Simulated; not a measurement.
Reactions of H6NPSi, SMILES `[SiH3]NP`.

Gas-phase electronic energies from the program, PBE0-D4/def2-TZVP geometries. CCSD(T)/CBS is the MP2 limit (def2-TZVPP, def2-QZVPP) plus CCSD(T) − MP2 in def2-TZVPP, frozen cores. This one scheme is used for every species, atoms too. Functionals use def2-TZVPP. No spin–orbit coupling; open shells (•) take unrestricted orbitals. Spin–orbit coupling would lower the free atoms: a little for Si. Bonds to Se are less sure, by a few kJ/mol each and by 10 to 20 or more in all where they break to atoms, as the def2 sets lack core-valence functions. Scalar relativity is left out up to krypton. One conformer a species, not always the lowest.

```
                                                       reaction  HF/CBS(def2) (kJ/mol)  MP2/CBS(def2) (kJ/mol)  PBE0-D4 (kJ/mol)  PBE-D4 (kJ/mol)
              `[SiH3]NP` + `C[SiH2]O` → `C[SiH2]OP` + `N[SiH3]`                    -13                      -3                -2               -2
                `[SiH3]NP` + `SC=[Se]` → `PSC=[Se]` + `N[SiH3]`                     -7                     -28               -26              -31
                       `[SiH3]NP` + H₂Se → `P[SeH]` + `N[SiH3]`                    -25                     -35               -37              -39
             `[SiH3]NP` + `C[SiH2]O` → `C[SiH](O)P` + `N[SiH3]`                    -19                     -40               -48              -51
`[SiH3]NP` + `C[SiH](O)[SiH3]` → `O[SiH]([SiH3])P` + `CN[SiH3]`                     53                      48                34               30
                    `[SiH3]NP` + `N=C=O` → `O=C=NP` + `N[SiH3]`                    -12                      -6                -5               -5
                  `[SiH3]NP` + `OB(F)F` → `FB(F)OP` + `N[SiH3]`                      4                      17                16               15
                              `[SiH3]NP` → 6 H• + N• + P• + Si•                   1898                    2671              2656             2687
```

(1) Give the CCSD(T)/CBS values in the same order. (An estimate is asked.)

Largest T1 diagnostic: 0.018, for `N=C=O`.

Results:

(1) The program gave: -5, -23, -33, -40, 43, -4, 13, 2690 kJ/mol.

Wall-clock times of runs on species here (3 to 12 atoms): PBE-D4/def2-TZVPP single point (16 runs), 0.65 to 4.6 s each on 2 to 4 threads; MP2/def2-QZVPP single point (11 runs), 8.5 to 40 s each on 2 to 4 threads; CCSD(T)/def2-QZVPP single point (5 runs), 7.5 to 68 s each on 2 to 4 threads, plus one NVIDIA H100 GPU for one of the runs; PBE0-D4/def2-TZVP vibrational analysis (13 runs), 4.5 s to 3.2 min each on 2 to 4 threads. They ran on various AMD EPYC, Arm Neoverse and Intel Xeon processors (where recorded). Some hosts and some GPUs were shared with other jobs. The program was a development build.
